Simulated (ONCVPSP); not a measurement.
Pseudopotential generation for La: ONCV, LDA (Perdew-Wang 92), fully relativistic.

* Element: La (Z = 57)
* Generator: ONCVPSP 4.0.1
* Type: optimised norm-conserving Vanderbilt (ONCV)
* Functional: LDA (Perdew-Wang 92)
* Relativity: fully relativistic
* Frozen core: [Xe]
* Valence charge: 3
* Reference configuration: 5d1 6s2
* Partial waves: 6s: rc 3.65 bohr, ncon 4, nbas 7, qcut 2.2 1/bohr, 3 projectors, debl 3 Ha; p scattering state at 0.12 Ha: rc 2.90 bohr, ncon 4, nbas 7, qcut 3.1 1/bohr, 2 projectors, debl 1.4 Ha; 5d: rc 3.40 bohr, ncon 4, nbas 9, qcut 5.2 1/bohr, 2 projectors, debl 3.5 Ha; f scattering state at 0.19 Ha: rc 3.30 bohr, ncon 4, nbas 8, qcut 3.8 1/bohr, 2 projectors, debl 0.5 Ha
* Local potential: polynomial inside 2.50 bohr (lpopt 5, dvloc0 0 Ha)
* Core correction: Teter function, fcfact 2, rcfact 1.3

Open shells are filled in proportion to 2j + 1.

All-electron outer shells of the reference configuration (LDA (PZ), scalar-relativistic, ld1.x):

| shell | level (eV) | outermost node (bohr) | outermost maximum (bohr) |
| --- | --- | --- | --- |
| 6s | -3.82 | 1.86 | 3.74 |
| 5d | -3.21 | 0.95 | 2.24 |

(1) Does this generation succeed?

## Answers

(1) No. ONCVPSP 4.0.1 stopped with "ERROR pspot: first pseudo wave function has node, program will stop": the optimised pseudo-wave of the first projector has a node, so the radial equation cannot be inverted for a potential. It happened in the s channel.

Run time: the ONCVPSP run behind this lasted 0.57 s of wall time on one thread (processor not recorded).
